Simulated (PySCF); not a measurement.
Species: C5H13NOSi2.
Atom-mapped SMILES: `[CH3:1][C:2]([CH3:3])([CH3:4])[Si@@H:5]([C:6]#[N:7])[O:8][SiH3:9]` (hydrogens: H10, H11, H12 on C1; H13, H14, H15 on C3; H16, H17, H18 on C4; H19 on Si5; H20, H21, H22 on Si9)

Method used: PySCF, PBE0-D3(BJ)/def2-SVP geometry optimisation, gas phase.

**Question.** What internal coordinates does the optimisation give?

**Answer.** 
```tsv
bond	length (Å)	order
C1–C2, C2–C3, C2–C4	1.532	single
C2–Si5	1.883	single
Si5–C6	1.872	single
C6≡N7	1.160	triple
Si5–O8	1.647	single
O8–Si9	1.663	single
C1–H10 and 8 like bonds	1.102	single
Si5–H19	1.487	single
Si9–H20, Si9–H21, Si9–H22	1.491	single
```

Bonds in one row agree within 0.01 Å and their mean is given. Orders are formal, as drawn. A selection of angles:
```tsv
angle	degrees
C1–C2–C3	110.4
C1–C2–Si5	108.5
C3–C2–Si5	108.1
C2–Si5–C6	107.3
C2–Si5–O8	112.4
C6–Si5–O8	107.3
Si5–C6–N7	177.2
Si5–O8–Si9	148.4
```

Torsions: C1–C2–Si5–C6 59° (synclinal); C2–Si5–O8–Si9 -90°.

Of the pairs four or more bonds apart, C6···H10 is among the closest relative to their van der Waals radii: 2.88 Å, 99 % of the sum of Bondi's values. Si9 (oxygen-bound silicon) is tetrahedral (angles from 108.5° to 110.1°). All 3 C–C bonds measure 1.531 to 1.532 Å. O8 (siloxane oxygen) is bent (angle 148.4°). Si5 (oxygen-bound silicon) is tetrahedral (angles from 107.2° to 112.9°).

Point group: C1 (no symmetry element, even within 0.4 Å). No PBE0-D3(BJ)/def2-SVP frequencies stand behind this structure, so it isn't proved a minimum. The numbers are those of one conformer.

Timing: the PBE0-D3(BJ)/def2-SVP geometry optimisation behind this (22 atoms in its input) needed 6.4 min (wall time) on one thread of AMD EPYC 9R14, with a peak memory of 0.9 GiB. The host was shared with other jobs.
